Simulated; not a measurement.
C2H7NSi can be A, `CN1C[SiH2]1`, or B, `C/N=C\[SiH3]`.

Program: an electronic-structure code. Geometries: PBE0-D4/def2-TZVP. ΔE: electronic, gas phase. CBS: MP2 limit from def2 TZ/QZ plus the TZ coupled-cluster correction, frozen cores. Functionals use def2-TZVPP. B3LYP here is the variant with VWN-RPA as its local correlation; programs differ in this.

**Question.** Which is lower in electronic energy at CCSD(T)/CBS, and by how much? (Best estimate.)

**Answer.** The calculation gave: B, by 2.9 kcal/mol.

**Question.** Give E(B) − E(A) in kcal/mol with BLYP-D4, r2SCAN-D4, HF/def2-TZVPP, MP2/def2-TZVPP, CCSD(T)/def2-TZVPP, B3LYP, B3LYP-D4. (Best estimate.)

**Answer.** The program gave: BLYP-D4 -6.4, r2SCAN-D4 -1.6, HF/def2-TZVPP -7.6, MP2/def2-TZVPP -0.5, CCSD(T)/def2-TZVPP -4.0, B3LYP -4.7, B3LYP-D4 -4.6. None reverses the order clearly.

**Question.** Does the order hold for the free energy at 298.15 K (harmonic terms from PBE0-D4)? (An estimate is asked.)

**Answer.** The calculation gave: Yes: G(B) − G(A) = -5.6 kcal/mol.

Largest T1 diagnostic: 0.012.

From r2SCAN to r2SCAN0 (25 % exact exchange), in def2-TZVPP and without D4, E(B) − E(A) moves by +1.4 kcal/mol. In def2-TZVPP, CCSD(T) changes the Hartree–Fock value by +3.6 kcal/mol (the triples alone add −0.2 kcal/mol) and MP2 changes it by +7.1 kcal/mol.

Wall times of runs on species here (11 atoms): BLYP-D4/def2-TZVPP single point (2 runs), 2.5 to 3 s each; B3LYP-D4/def2-TZVPP single point (2 runs), 5.5 to 6.5 s each; PBE0-D4/def2-TZVP relaxation (2 runs), 24 to 31 s each; CCSD(T)/def2-TZVPP single point (2 runs), 3.6 to 8.3 min each. They ran on 2 threads of Arm Neoverse V1 or Intel Xeon at 2.8 GHz. The hosts were shared, so the times are rough. The program was a development build.
